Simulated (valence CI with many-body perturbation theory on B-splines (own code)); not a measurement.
Ra XXV: E2, M1 decay

Level of theory: configuration interaction combined with many-body perturbation theory (CI+MBPT): four valence electrons over a frozen Dirac-Fock core [Kr] 4d10 4f14, radial functions for each j: 11 s, 11 p, 9 d, 7 f, 5 g, 2 h, 1 i, with the one-electron correlation potential Σ1 (screened to all orders), the two-electron term Σ2, the three-electron term Σ3, Breit, model QED; selected single and double excitations, second order for the rest (own B-spline code, finite nucleus).

No measured spectrum was set against this ion. As an estimate, levels hold to about 250 cm⁻¹ or 0.2 % of their energy and the worst to 1 %, as in measured heavy ions of charge 2 to 7. The list stops below the first excitations out of the core.

Lines 1 to 8 of 8 in falling wavelength, among levels below 114.27 eV, chosen from the decays that carry over 1 % of a level's rate. Wavelengths and rates use the calculated energies, so an error of 2000 cm⁻¹ moves a line at 250.3 Å by 0.5 % and its rate by three times that or more. Electric multipoles are in the length gauge, E1 and E2 with the static RPA response of the core. S is in atomic units (e²a₀⁴ for E2 and M2, e²a₀⁶ for E3), for M1 in squared Bohr magnetons. Weak lines are less certain than strong ones. Lines between different terms over intervals too small for the method are left out, as are lines whose strength nearly cancels.

Levels are named by their leading jj configuration (3d3/2^4 stands for four electrons in 3d with j = 3/2), which in mixed levels can hold well under half, so a name can repeat and another be missing.

| λ vac (Å) | Upper | Lower | Type | A (s⁻¹) | S (a.u.) |
| --- | --- | --- | --- | --- | --- |
| 260.1 | (5s^2 5p1/2 5p3/2) J=1 | (5s^2 5p1/2^2) J=0 | M1 | 6.93e+05 | 1.35e+00 |
| 250.3 | (5s^2 5p3/2^2) J=2 | (5s^2 5p1/2 5p3/2) J=2 | M1 | 5.75e+05 | 1.67e+00 |
| 250.3 | (5s^2 5p3/2^2) J=2 | (5s^2 5p1/2 5p3/2) J=2 | E2 | 1.04e+05 | 4.58e-01 |
| 247.8 | (5s^2 5p1/2 5p3/2) J=2 | (5s^2 5p1/2^2) J=0 | E2 | 5.64e+04 | 2.35e-01 |
| 238.9 | (5s^2 5p3/2^2) J=2 | (5s^2 5p1/2 5p3/2) J=1 | M1 | 6.00e+05 | 1.52e+00 |
| 238.9 | (5s^2 5p3/2^2) J=2 | (5s^2 5p1/2 5p3/2) J=1 | E2 | 5.14e+04 | 1.78e-01 |
| 226.7 | (5s^2 5p3/2^2) J=0 | (5s^2 5p1/2 5p3/2) J=2 | E2 | 2.27e+05 | 1.22e-01 |
| 217.3 | (5s^2 5p3/2^2) J=0 | (5s^2 5p1/2 5p3/2) J=1 | M1 | 1.48e+06 | 5.64e-01 |

The calculation behind this took 2.3 min on one thread of AMD EPYC 7R43 (Zen 3). The host was shared, so the time is rough.
